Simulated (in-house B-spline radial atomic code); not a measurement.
Whole-atom quantities along the 35-electron series, configuration [Ar] 3d10 4s2 4p5. Computed with a B-spline radial code for spherical atoms: non-relativistic Hartree-Fock, average of the configuration, point nuclei.

For ions that NIST doesn't list, the configuration is carried over from the isoelectronic series.

This level leaves out relativity, spin-orbit splitting included, which matters for heavy ions.

```json
{"ion": "Ds75+", "Z": "110", "E/Z² (Eh)": "-2.8039", "Σ<r²> (bohr²)": "0.84345", "n(0)/Z³ (bohr⁻³)": "0.727", "Lamb diamagnetic shielding (ppm)": "11708.4", "repulsion over attraction": "0.064824"}
{"ion": "Rg76+", "Z": "111", "E/Z² (Eh)": "-2.8074", "Σ<r²> (bohr²)": "0.82551", "n(0)/Z³ (bohr⁻³)": "0.72719", "Lamb diamagnetic shielding (ppm)": "11822.6", "repulsion over attraction": "0.064277"}
{"ion": "Cn77+", "Z": "112", "E/Z² (Eh)": "-2.8108", "Σ<r²> (bohr²)": "0.80814", "n(0)/Z³ (bohr⁻³)": "0.72738", "Lamb diamagnetic shielding (ppm)": "11936.9", "repulsion over attraction": "0.063738"}
{"ion": "Fl79+", "Z": "114", "E/Z² (Eh)": "?", "Σ<r²> (bohr²)": "?", "n(0)/Z³ (bohr⁻³)": "?", "Lamb diamagnetic shielding (ppm)": "?", "repulsion over attraction": "?"}
{"ion": "Mc80+", "Z": "115", "E/Z² (Eh)": "-2.8208", "Σ<r²> (bohr²)": "0.7592", "n(0)/Z³ (bohr⁻³)": "0.72792", "Lamb diamagnetic shielding (ppm)": "12279.8", "repulsion over attraction": "0.062175"}
{"ion": "Lv81+", "Z": "116", "E/Z² (Eh)": "?", "Σ<r²> (bohr²)": "?", "n(0)/Z³ (bohr⁻³)": "?", "Lamb diamagnetic shielding (ppm)": "?", "repulsion over attraction": "?"}
{"ion": "Ts82+", "Z": "117", "E/Z² (Eh)": "-2.8272", "Σ<r²> (bohr²)": "0.72902", "n(0)/Z³ (bohr⁻³)": "0.72826", "Lamb diamagnetic shielding (ppm)": "12508.3", "repulsion over attraction": "0.061174"}
{"ion": "Og83+", "Z": "118", "E/Z² (Eh)": "-2.8303", "Σ<r²> (bohr²)": "0.7146", "n(0)/Z³ (bohr⁻³)": "0.72843", "Lamb diamagnetic shielding (ppm)": "12622.6", "repulsion over attraction": "0.060685"}
```

Question: Fill in the row of Fl79+.

Answer: E/Z² (Eh): -2.8175; Σ<r²> (bohr²): 0.77501; n(0)/Z³ (bohr⁻³): 0.72774; Lamb diamagnetic shielding (ppm): 12165.5; repulsion over attraction: 0.062687.

Question: Fill in the row of Lv81+.

Answer: E/Z² (Eh): -2.824; Σ<r²> (bohr²): 0.74388; n(0)/Z³ (bohr⁻³): 0.72809; Lamb diamagnetic shielding (ppm): 12394; repulsion over attraction: 0.06167.

Question: With what power of Z does the column «Σ<r²> (bohr²)» change over this range?

Answer: A fit of the logarithm of its size against log Z from Z = 110 to 118 has slope -2.36. Unscreened non-relativistic hydrogenic orbitals would give -2.

Cost: 8 timed runs behind this took 0.04 to 0.13 s of wall time each (median 0.07 s), on one thread (processor not recorded).
